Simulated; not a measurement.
F$_{2}$Sc (SMILES [F][Sc+][F]), charge +1, singlet, geometry from GFN2-xTB (such geometries of metal compounds can be far from the true shape) (the multiplicity is a formal guess). Base run: BLYP/def2-SVP.

Here is a job for the program.
Input:
```yaml
crystal:
  periodic: [false, false, false]
  atoms:
    - {symbol: Sc, position_ang: [0.28637598, 0.13181402, 0.09608983]}
    - {symbol: F, position_ang: [-0.53787985, 1.05786481, -1.16690985]}
    - {symbol: F, position_ang: [-0.13033078, -1.36543086, 0.94270025]}
basis:
  gaussian:
    orbitals: def2-SVP
hamiltonian:
  xc: blyp
total_charge: 1
```

The base run was repeated with changes; each row names its change, and settings that it needs were set with it.

```
change                                                           ΔE vs base (eV)  <S^2>
---------------------------------------------------------------  ---------------  -----
base                                                                        0.00  0.000
reference = unrestricted                                                    0.00  0.000
charge = 1; multiplicity = 3                                                5.89  2.003
charge = 3; multiplicity = 1                                               50.95  0.000
charge = 1; multiplicity = 5                                               15.20  6.003
charge = 1; multiplicity = 3; reference = restricted open-shell             5.93  2.000
charge = 2; multiplicity = 4                                               27.28  3.754
charge = 0; multiplicity = 2                                               -6.68  0.750
charge = 2; multiplicity = 2                                               19.82  0.758
```

All states are at the same geometry, so the differences are vertical. Another spin state of an ion may lie lower. Anions depend strongly on diffuse functions, and one that lies above the neutral species isn't bound at this level. A row whose <S^2> is well above S(S+1) is a mixture of spin states.
